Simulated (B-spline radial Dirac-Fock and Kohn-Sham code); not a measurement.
# How the binding energies of Am⁸¹⁺ add up

System: americium as Am⁸¹⁺, 1s2 2s2 2p6 3s2 3p2; nuclear rms radius 5.9048 fm (A = 243).

Model: ΔSCF Dirac-Fock with Breit, self-energy and vacuum polarisation, finite nucleus, configuration average. Program: a radial B-spline solver. Correlation and solid-state effects are left out. Energies are counted from the vacuum level.

All terms are in eV, carry their sign (relaxation lowers the binding energy) and add up to the binding energy; ⟨r⟩ is the mean radius of the orbital in the initial state.

| subshell | −ε (Koopmans) | relaxation | Gaunt | retardation | QED | binding energy | ⟨r⟩ (bohr) |
| --- | --- | --- | --- | --- | --- | --- | --- |
| K | 133901.7 | -35.55 | -577.07 | 52.05 | -288.51 | 133052.6 | 0.013 |
| L1 | 31599.5 | -6.17 | -69.81 | 5.03 | -50.20 | 31478.3 | 0.053 |
| L2 | 30830.0 | -9.57 | -116.51 | 8.99 | -5.34 | 30707.6 | 0.043 |
| L3 | 26221.9 | -6.14 | -69.70 | 16.77 | -7.35 | 26155.5 | 0.053 |
| M1 | 12700.7 | -0.60 | -18.41 | 2.01 | -13.64 | 12670.1 | 0.131 |
| M2,3 | 11612.3 | -0.60 | -21.90 | 4.56 | -2.43 | 11591.9 | 0.137 |

For the deepest level, K (1s), the Breit terms make up -0.395 % of the binding energy, QED -0.217 % and orbital relaxation -0.027 %.

Spin-orbit splittings: 2p 4552.1 eV.

Going to the tabulated ground configuration of the next ion removes an electron from M2,3 (3p), computed at 11591.9 eV. NIST lists 12400 ± 160 eV as the ionisation energy of this species (theoretical), +808.11 eV from the computed value. Where a p, d or f shell is open in either ion the computed value averages over both j values and all terms, while the table refers to the lowest levels; that difference holds spin-orbit splitting (largest in heavy or highly charged ions), term energies where several electrons share open shells, and correlation, and it can reach 10 % or more.
